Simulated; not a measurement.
Someone proposes this structure and relaxes it. Cl2H4O2Si2 (intended: SMILES O[Si@H](Cl)O[SiH2]Cl), torsions set: Cl3-Si2-O4-Si5 = 180 deg, Si2-O4-Si5-Cl6 = -120 deg, H7-O1-Si2-Cl3 = -120 deg.

```xyz
10

O      0.6840    -0.3190     1.8044
Si     1.0264    -0.7348     0.1728
Cl     3.0068    -1.4086    -0.0036
O      0.7154     0.6026    -0.8734
Si    -0.9285     1.0800    -0.6556
Cl    -1.9591     0.9121    -2.4716
H     -0.0637    -0.9146     2.0625
H      0.1396    -1.8402    -0.2196
H     -1.5550     0.1724     0.3166
H     -1.0660     2.4501    -0.1326
```
Charge 0, spin multiplicity 1.

Calculation: PBE/def2-TZVP, restricted.

After 60 energy evaluations the energy has fallen by 13.8 kcal/mol and the intended bonds are there. The end point (C1): first-order saddle, 79i cm⁻¹. The set torsions now read -97, -88, -5°. The lowest imaginary mode moves mainly H7.
Displaced along the imaginary mode, the structure relaxes by a further 0.14 kcal/mol and now the bonds are those of the previous point (now against before: another conformation, Cl–Si–O–Si torsions 48/168° against 88/97°). The end point (C1): very flat minimum (lowest mode 12 cm⁻¹; its symmetry is not resolved). The set torsions now read -168, -48, 41°.

Final geometry:
```xyz
10

O      0.1570    -1.5343     1.5291
Si     0.9406    -0.9468     0.2099
Cl     2.9191    -0.5725     0.6534
O      0.3207     0.4775    -0.3196
Si    -1.0135     1.3512    -0.7104
Cl    -2.2626     0.2682    -1.9475
H      0.3521    -1.1333     2.3904
H      0.8396    -1.9787    -0.8413
H     -1.7826     1.6849     0.5191
H     -0.5668     2.5587    -1.4507
```

Another start of this set ends 0.93 kcal/mol lower at this level (same bonds; that end against this one: another conformation, Cl–Si–O–Si torsions 42/51° against 48/168°; C1). Bonds are judged by distance (1.2 times the sum of covalent radii, 1.32 for bridging hydrogen, 1.5 where pieces are held stiffly; atoms across a flat four-ring of two O, N, S or halogen bridges, and doubly bridged s-block atoms, are not joined).
